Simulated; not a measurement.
Cartesian coordinates (Å):
SMILES: B/B=C/O
```xyz
8

B      1.9027    -0.0867    -0.4470
B      0.3459    -0.0112    -0.2214
C     -1.0309    -0.0102     0.1280
O     -2.0757     0.4557    -0.6029
H      2.4208     0.3261    -1.4398
H      2.6108    -0.5678     0.3868
H     -1.2728    -0.4369     1.1030
H     -2.9008     0.3311    -0.1229
```
Charge 0, spin multiplicity 1.

Computed with frozen-core CCSD(T)/cc-pVTZ // B3LYP-D3(BJ)/def2-TZVP run with an electronic-structure code.

| Quantity | Value |
|---|---|
| HF energy | -164.38159 Ha |
| MP2 correlation energy | -0.58751 Ha |

Estimate the CCSD correlation energy, the (T) correction, the total energy and the T1 diagnostic.


- CCSD correlation energy: -0.62131 Ha
- (T) correction: -0.02727 Ha
- CCSD(T) total energy: -165.03018 Ha
- T1 diagnostic: 0.018
